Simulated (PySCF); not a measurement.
Two species compared at the same levels of theory.

First species: C4H7FO2Si.
SMILES: `O=C(O)[C@]1(CF)C[SiH2]1`

Second species: C4H7FO2Si.
Numbering: `[CH3:1][C:2]1=[C:3]([F:4])[CH2:5][O:6][SiH2:7][O:8]1` (hydrogens: H9, H10, H11 on C1; H12, H13 on C5; H14, H15 on Si7)

Structure used (GFN2-xTB), in Å, numbered top down from 1:
```
atom  x, y, z in Å
C1     2.2464   -0.3922   -0.1675
C2     0.7681   -0.1750   -0.0986
C3     0.1697    1.0085   -0.1972
F4     0.9171    2.1329   -0.3850
C5    -1.2988    1.2916   -0.1032
O6    -2.0196    0.2592    0.5083
Si7   -1.5594   -1.2999    0.4234
O8     0.0446   -1.3119    0.0720
H9     2.7595    0.5471   -0.3468
H10    2.5952   -0.8265    0.7678
H11    2.4737   -1.0940   -0.9676
H12   -1.7118    1.4783   -1.1057
H13   -1.4428    2.1999    0.4955
H14   -2.1889   -2.0048   -0.6847
H15   -1.7574   -1.8052    1.7673
```

Levels: CAM-B3LYP/def2-SVPD for dipole moment, HOMO energy, LUMO energy, HOMO–LUMO gap, static isotropic polarisability and electronic spatial extent ⟨r²⟩ about the centre of nuclear charge; TDDFT CAM-B3LYP/def2-SVPD for lowest singlet excitation; TDA CAM-B3LYP/def2-SVPD for lowest triplet excitation (Tamm–Dancoff); GFN2-xTB for rotational constant A and rotational constant C. Geometries: GFN2-xTB. All species are isolated and taken at one optimised geometry, non-relativistic unless stated. Electronic properties by PySCF.

Dipoles, sizes and rotational constants follow the conformer. The torsions of the flexible species, by atom-mapped SMILES:
- `[O:1]=[C:2]([OH:3])[C@:4]1([CH2:5][F:6])[CH2:7][SiH2:8]1`: O1–C2–C4–C5 170°, C2–C4–C5–F6 161°, H–O3–C2–O1 0°

Values for the first species:

```
Dipole moment                                                     : 0.55 D
HOMO energy                                                       : -8.64 eV
LUMO energy                                                       : 0.20 eV
HOMO–LUMO gap                                                     : 8.84 eV
Lowest singlet excitation                                         : 5.82 eV
Lowest triplet excitation (Tamm–Dancoff)                          : 4.65 eV
Static isotropic polarisability                                   : 81.5 au
Electronic spatial extent ⟨r²⟩ about the centre of nuclear charge : 1099 bohr²
Rotational constant A                                             : 2.247 GHz
Rotational constant C                                             : 1.086 GHz
```

Estimate the same properties for the second species, and the change in each.

```tsv
property	first	second	second less first
dipole moment	0.55 D	0.79 D	+0.24 D
HOMO energy	-8.64 eV	-7.92 eV	+0.72 eV
LUMO energy	0.20 eV	0.99 eV	+0.79 eV
HOMO–LUMO gap	8.84 eV	8.91 eV	+0.07 eV
lowest singlet excitation	5.82 eV	5.96 eV	+0.14 eV
lowest triplet excitation (Tamm–Dancoff)	4.65 eV	4.25 eV	-0.40 eV
static isotropic polarisability	81.5 au	74.9 au	-6.6 au
electronic spatial extent ⟨r²⟩ about the centre of nuclear charge	1099 bohr²	1097 bohr²	-2 bohr²
rotational constant A	2.247 GHz	2.721 GHz	+0.474 GHz
rotational constant C	1.086 GHz	1.038 GHz	-0.048 GHz
```

On the first: In wavenumbers S1 is 46900 cm⁻¹ (1 eV = 8065.54 cm⁻¹).

On the second: The polarisability is 11.09 Å³ as a volume (1 au = 0.148185 Å³), or 1.07 au for each of the 70 electrons. In atomic units the dipole is 0.31 e·bohr (1 au = 2.5417 D).

Time and hardware: of two timed runs behind this (TDDFT CAM-B3LYP/def2-SVPD; inputs of 15 atoms), the shorter took 63 s of wall time and the longer 94 s, on one thread of AMD EPYC 7R43 or Arm Neoverse N1. The hosts were shared with other jobs.
